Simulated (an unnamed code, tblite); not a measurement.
Cost and result up the ladder for HfCp2Ph2 (C₂₂H₂₀Hf) (43 atoms). The state is a singlet with charge 0. Geometry: r2SCAN-D4/def2-SVP.

Cartesian coordinates in Å:
```
Hf 0.640 -0.030 -0.558
C -0.928 -0.344 -2.535
C -0.775 -1.632 -1.967
C 0.579 -2.032 -2.135
C 1.261 -0.993 -2.815
C 0.336 0.063 -3.048
H -1.848 0.240 -2.560
H -1.549 -2.210 -1.463
H 1.013 -2.969 -1.783
H 2.311 -1.003 -3.109
H 0.555 1.006 -3.552
C 3.107 -0.165 -0.157
C 2.554 0.106 1.124
C 1.992 1.406 1.091
C 2.214 1.955 -0.200
C 2.907 0.990 -0.971
H 3.621 -1.080 -0.457
H 2.543 -0.571 1.977
H 1.458 1.897 1.905
H 1.882 2.937 -0.540
H 3.239 1.114 -2.002
C -0.849 1.669 -0.228
C -1.354 1.839 1.081
C -2.245 2.868 1.413
C -2.644 3.788 0.439
C -2.147 3.663 -0.863
C -1.273 2.617 -1.183
H -1.053 1.151 1.883
H -2.622 2.955 2.437
H -3.335 4.598 0.693
H -2.448 4.380 -1.634
H -0.913 2.553 -2.218
C 0.027 -1.618 0.961
C -1.316 -1.620 1.402
C -1.814 -2.593 2.279
C -0.979 -3.618 2.732
C 0.350 -3.659 2.299
C 0.837 -2.672 1.434
H -2.013 -0.846 1.052
H -2.859 -2.552 2.603
H -1.364 -4.383 3.415
H 1.013 -4.462 2.641
H 1.887 -2.742 1.119
```

The unnamed code on 2 threads of AMD EPYC 7R13 on a shared host and a share (18 GiB) of an NVIDIA H100 80GB HBM3; xTB runs through tblite. Times are rough, summed over both states, and most runs start from the orbitals of an earlier one. No level here is sound enough to serve as a yardstick. The other state is a doublet.

In the def2 sets Hf takes a core potential; there is no spin–orbit coupling. The xTB rows come from tblite. Single mean-field runs in def2-TZVP are fitted with def2-universal-jkfit. HOMO above LUMO, or a gap near zero within one spin, warns that the state may not be the lowest or that an electron is smeared out.

Raw xTB energies of ions are shifted by several eV.

| level | functions | vertical IE (eV) | remarks |
| --- | --- | --- | --- |
| GFN1-xTB | 137 | 12.57 | – |
| LDA (SPW92)/def2-TZVP | 842 | 7.52 | gap within one spin near zero (+1 doublet), restricted SCF unstable in HF (singlet) |
| PBE0-D4/def2-TZVP | 842 | 7.66 | restricted SCF unstable in HF (singlet) |
| GFN2-xTB | 117 | 11.22 | – |
| PBE-D4/def2-TZVP (with forces) | 842 | 7.34 | gap within one spin near zero (+1 doublet), restricted SCF unstable in HF (singlet) |

Estimate how long each takes.

LDA (SPW92)/def2-TZVP 20 s; PBE-D4/def2-TZVP (with forces) 22 s; PBE0-D4/def2-TZVP 27 s. On shared hardware such times vary by a factor of up to 3.
